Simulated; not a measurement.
Reactions of `[NH2][AlH][SiH2]S`.

Isolated molecules relaxed with PBE0-D4/def2-TZVP; ΔE leaves out vibrations. CBS: MP2 limit from def2 TZ/QZ plus the TZ coupled-cluster correction, frozen cores. This one scheme is used for every species, atoms too. DFT in def2-TZVPP. Open shells (•) are unrestricted, without spin–orbit coupling. Spin–orbit coupling would lower the free atoms: a little for Al, S, Si. def2 core potentials past Kr. For Br, Sn, Te outer-core shells are correlated without core-valence functions, so the limit isn't a true one: a few kJ/mol of doubt a bond, and 10 to 20 or more in all where bonds break to atoms. Scalar relativity is left out up to krypton. One conformer a species, not always the lowest.

| reaction | PBE-D4 (kcal/mol) | ωB97M-V (kcal/mol) | CCSD/CBS(def2) (kcal/mol) | CCSD(T)/CBS(def2) (kcal/mol) |
| --- | --- | --- | --- | --- |
| `[NH2][AlH][SiH2]S` → Al• + 6 H• + N• + S• + Si• | 718.0 | 719.2 | 708.5 | 718.2 |
| `[NH2][AlH][SiH2]S` + `OCO` → `OCO[SiH2]S` + `[NH2][AlH2]` | -16.8 | -24.1 | -22.5 | -22.2 |
| `[NH2][AlH][SiH2]S` + H₂O → `[NH2][AlH][SiH2]O` + H₂S | -1.2 | -3.8 | -3.4 | -2.8 |
| `[NH2][AlH][SiH2]S` + `C#CN` → `NC#[C][AlH][NH2]` + `[SiH3]S` | -13.6 | -18.0 | -17.1 | -16.9 |
| `[NH2][AlH][SiH2]S` + `O[SiH2]O[SiH](F)F` → `F[SiH](F)O[SiH2]S` + `[NH2][AlH][SiH2]O` | 7.0 | 7.5 | 7.6 | 7.7 |
| `[NH2][AlH][SiH2]S` + HBr → `[NH2][AlH][Br]` + `[SiH3]S` | -34.0 | -40.2 | -40.0 | -39.2 |
| `[NH2][AlH][SiH2]S` + CH₃OH → `C[O][AlH][SiH2]S` + NH₃ | -9.7 | -10.2 | -10.0 | -10.1 |
| `[NH2][AlH][SiH2]S` + `CN(C)[SiH]([SiH3])Cl` → `[NH2][AlH][SiH]([SiH3])Cl` + `CN(C)[SiH2]S` | 0.0 | -0.2 | -0.3 | -0.2 |
| `[NH2][AlH][SiH2]S` + `[SnH4]` → `S[SiH2][SnH3]` + `[NH2][AlH2]` | -3.7 | -5.5 | -6.1 | -6.0 |
| `[NH2][AlH][SiH2]S` + H₂Te → `[NH2][AlH][SiH2][TeH]` + H₂S | -3.8 | -2.8 | -4.0 | -4.4 |

Largest T1 diagnostic: 0.018, for Al•.

Wall-clock times of runs on species here (2 to 16 atoms): PBE-D4/def2-TZVPP single point (24 runs), 0.2 to 5.5 s each; PBE0-D4/def2-TZVPP single point (24 runs), 0.2 to 10 s each; B97M-V/def2-TZVPP single point (17 runs), 0.55 to 20 s each; PBE0-D4/def2-TZVP relaxation (24 runs), 0.6 s to 2.6 min each; PBE0-D4/def2-TZVP vibrational analysis (17 runs), 0.8 s to 9.1 min each; CCSD(T)/def2-TZVPP single point (24 runs), 0.3 s to 15 min each. They ran on 2 to 8 threads of various AMD EPYC, Arm Neoverse and Intel Xeon processors (where recorded). Some hosts were shared, so the times are rough. The program was a development build.
